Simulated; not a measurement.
Spin states of [TiF3]+ ([F][Ti+]([F])[F]). Each multiplicity (1, 3) was relaxed separately from this start (or a copy with other small noise):

```xyz
4

Ti    -0.1243     0.1683     0.3899
F     -1.2705    -0.9117    -0.1252
F      0.0107     1.3688    -0.7374
F      1.3841    -0.6254     0.4727
```

Charge 1. Energies are electronic, without zero-point terms. Only these multiplicities were tried. The multiplicity alone is fixed; the spatial state is the one that the search reached.

Q: Which multiplicity is lowest with PBE0/def2-TZVP (unrestricted), and by how much?

A: Singlet < triplet. The singlet lies lowest; the triplet follows 90.4 kcal/mol above it.

```json
[
 {"state": "singlet", "ΔE (kcal/mol)": "0.0", "<S²>": "0.00", "point group": "C3v", "bonding": "same bonds, pyramidal, angles summing to 338°", "Hessian": "minimum"},
 {"state": "triplet", "ΔE (kcal/mol)": "90.4", "<S²>": "2.01", "point group": "Cs", "bonding": "same bonds, pyramidal, angles summing to 317°", "Hessian": "minimum"}
]
```

- singlet: distances Ti1–F2 1.687 Å, Ti1–F3 1.687 Å, Ti1–F4 1.687 Å; angles at Ti1 113, 113, 113°.
- triplet: distances Ti1–F2 1.700 Å, Ti1–F3 1.885 Å, Ti1–F4 1.885 Å; angles at Ti1 63, 127, 127°.
